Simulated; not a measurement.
All-electron atom: the lead ion Pb+ in [Hg] 6p1.

All-electron calculation, scalar-relativistic Kohn-Sham, AM05, spin-unpolarised, spherical densities, finite nucleus; Fermi nuclear charge, rms radius 5.5012 fm. Program: a radial shooting solver on a logarithmic mesh with Libxc functionals.

Energy parts (eV):
| part | energy |
|---|---|
| total | -567768.01 |
| kinetic | 641114.78 |
| electron-nucleus | -1416785.62 |
| Hartree | 218119.07 |
| exchange-correlation | -10216.24 |

Orbitals (lengths in bohr, moments of r in powers of bohr; <r^-3> diverges for s and p1/2):
| orbital | occ. | eigenvalue (eV) | <r^-3> | <r^2> |
|---|---|---|---|---|
| 1s | 2 | -88016.94 | - | 0.0003578 |
| 2s | 2 | -15752.22 | - | 0.005428 |
| 2p | 6 | -13522.86 | 29520 | 0.004620 |
| 3s | 2 | -3786.949 | - | 0.03491 |
| 3p | 6 | -3147.391 | 6848 | 0.03615 |
| 3d | 10 | -2492.767 | 832.3 | 0.02994 |
| 4s | 2 | -862.5486 | - | 0.1669 |
| 4p | 6 | -652.7980 | 1686 | 0.1912 |
| 4d | 10 | -409.5496 | 181.2 | 0.2145 |
| 5s | 2 | -151.8229 | - | 0.8159 |
| 4f | 14 | -140.7814 | 36.73 | 0.2467 |
| 5p | 6 | -93.5539 | 315.0 | 1.076 |
| 5d | 10 | -28.8726 | 21.35 | 1.967 |
| 6s | 2 | -19.2646 | - | 5.661 |
| 6p | 1 | -9.8302 | 26.03 | 10.23 |

The highest occupied level is 6p at -9.830 eV. Summed over all electrons, <r^2> = 57.02 bohr^2, which gives a Langevin (diamagnetic) susceptibility term of -45.2 x 10^-6 cm^3/mol. For comparison, the ionisation energy in NIST's Atomic Spectra Database is 15.032 eV (measured). In exact Kohn-Sham theory the highest level is minus the ionisation energy, but local and semilocal functionals leave it too shallow, through self-interaction and a potential that decays too fast; potentials with the right tail come closer.

Beside tabulated values, note that spin-unpolarised runs miss the spin-polarisation part of the exchange energy of open shells, and scalar-relativistic runs lack spin-orbit coupling.

The run behind this needed 0.21 s on one thread (processor not recorded).
